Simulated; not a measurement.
U XXXVII, configuration [Kr] 4d10 4f10. All-electron calculation, scalar-relativistic Kohn-Sham, LB94 model potential, spin-polarised, spherical densities, finite nucleus; open shells are filled with parallel spins first (spin-orbit coupling, left out, can overturn this in heavy ions); Fermi nuclear charge, rms radius 5.8571 fm. Program: a radial shooting solver on a logarithmic mesh with Libxc functionals.

Radial electron density D(r) = 4 pi r^2 rho(r):

r (bohr),D(r) (e/bohr),spin D(r)
0.0006953,13.56,-0.0000406
0.000784,15.96,-0.0000476
0.0008839,18.74,-0.0000557
0.001005,22.17,-0.0000656
0.001133,25.89,-0.0000762
0.001277,30.12,-0.0000881
0.00144,34.93,-0.000102
0.001624,40.34,-0.000116
0.001831,46.37,-0.000133
0.002064,53.04,-0.000150
0.002327,60.32,-0.000169
0.002624,68.17,-0.000188
0.002982,77.07,-0.000209
0.003362,85.74,-0.000229
0.003791,94.54,-0.000248
0.004274,103.2,-0.000265
0.004819,111.4,-0.000280
0.005434,118.8,-0.000292
0.006127,125.0,-0.000301
0.006908,129.5,-0.000308
0.007788,132.2,-0.000314
0.008852,132.9,-0.000323
0.009981,131.4,-0.000340
0.01125,128.2,-0.000373
0.01269,124.0,-0.000431
0.01431,119.9,-0.000521
0.01613,117.1,-0.000651
0.01819,116.8,-0.000815
0.0205,120.2,-0.000990
0.02312,127.8,-0.00112
0.02628,140.0,-0.00104
0.02963,153.7,-0.000503
0.0334,166.9,0.00102
0.03766,176.7,0.00452
0.04246,180.3,0.0119
0.04788,176.5,0.0267
0.05398,166.7,0.0555
0.06086,154.4,0.110
0.06862,144.7,0.211
0.07799,142.4,0.406
0.08794,148.9,0.722
0.09915,160.4,1.24
0.1118,169.6,2.03
0.126,169.1,3.19
0.1421,156.0,4.75
0.1602,133.8,6.70
0.1807,111.6,8.90
0.2037,98.53,11.1
0.2315,98.15,13.0
0.261,105.2,13.9
0.2943,109.6,13.7
0.3318,103.6,12.3
0.3741,86.11,10.0
0.4218,61.96,7.36
0.4756,38.23,4.79
0.5363,20.02,2.72
0.6046,8.791,1.32
0.6872,2.960,0.506
0.7748,0.8598,0.167
0.8736,0.1984,0.0436
0.985,0.03549,0.00878
1.111,0.004779,0.00131

D(r) has 4 maxima, at r = 0.00857, 0.0425, 0.118, 0.294 bohr, and minima at 0.0173, 0.0755, 0.217 bohr, inside which lie 1.85, 10.92, 30.42 electrons.

The calculation behind this took 0.23 s of wall time on one thread (processor not recorded).
